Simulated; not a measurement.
## Four-centre ligand exchange

Start structure (CH7AlFN, closed shell), relaxed at PBE0-D4/def2-TZVP:

```json
{"atom": "Al1", "x (Å)": "-0.8018", "y (Å)": "0.2660", "z (Å)": "-0.2527"}
{"atom": "H2", "x (Å)": "-1.4284", "y (Å)": "1.6887", "z (Å)": "0.1221"}
{"atom": "C3", "x (Å)": "0.7128", "y (Å)": "0.1368", "z (Å)": "-1.4906"}
{"atom": "F4", "x (Å)": "-1.9108", "y (Å)": "-0.9986", "z (Å)": "-0.2999"}
{"atom": "H5", "x (Å)": "0.6640", "y (Å)": "0.3900", "z (Å)": "1.9275"}
{"atom": "N6", "x (Å)": "-0.0030", "y (Å)": "-0.2781", "z (Å)": "1.5559"}
{"atom": "H7", "x (Å)": "0.4079", "y (Å)": "0.3838", "z (Å)": "-2.5128"}
{"atom": "H8", "x (Å)": "1.5194", "y (Å)": "0.8327", "z (Å)": "-1.2330"}
{"atom": "H9", "x (Å)": "1.1442", "y (Å)": "-0.8694", "z (Å)": "-1.5290"}
{"atom": "H10", "x (Å)": "-0.7610", "y (Å)": "-0.3711", "z (Å)": "2.2254"}
{"atom": "H11", "x (Å)": "0.4568", "y (Å)": "-1.1808", "z (Å)": "1.4870"}
```

The step: CH₄AlF ([CH3][AlH][F]) + NH₃ → CH₅AlFN ([CH3][Al]([NH2])[F]) + H₂; bonds formed: H2–H5; dative contacts that become bonds: Al1–N6; bonds broken: Al1–H2, H5–N6. Computed with an electronic-structure code (basis: def2-TZVPP and def2-QZVPP); correlated methods freeze the cores. Extrapolation: Hartree–Fock as exp(−7.88 √X), correlation as X^−2.97. Energies below are by CCSD(T) at an estimated basis limit (MP2 extrapolated from triple and quadruple zeta, plus CCSD(T) − MP2 in triple zeta).

(1) What are the electronic barrier and the energy of the step, from the start structure to the end structure? (An estimate is asked for; the value comes from the calculation.)

T1 diagnostic: at most 0.012.

Answers

(1) Computed: Barrier 32.22 kcal/mol; step energy 9.85 kcal/mol (uphill); reverse barrier, their difference, 22.38 kcal/mol. Barrier and step energy count from the start structure, the reverse barrier from the end structure.

The saddle point: One imaginary mode of 1227i cm⁻¹.
```csv
pair,start (Å),saddle (Å),end (Å)
Al1–N6,2.05,1.89,1.76
H2–H5,3.05,1.01,0.75
Al1–H2,1.60,1.81,2.57
H5–N6,1.01,1.40,3.01
```

Zero-point energy (harmonic, PBE0-D4): ZPE is 52.57 kcal/mol at the start and 49.24 kcal/mol at the saddle, so the barrier goes from 32.22 to 28.90 kcal/mol.

The step is the kind of exchange with an N–H group that builds nitride films in atomic layer and chemical vapour deposition.

Labels in which every atom is bracketed show which atoms are joined, not bond orders.

For scale, one of the runs: CCSD(T)/def2-TZVPP, 233 basis functions, launched by `dft run in.yaml --threads 4 --pin off --events-out ev --progress --plain --max-ram 9574MiB`. Hardware: 4 CPU threads of an Intel Xeon, shared host. Wall time 69 s; peak host memory 4.2 GiB.
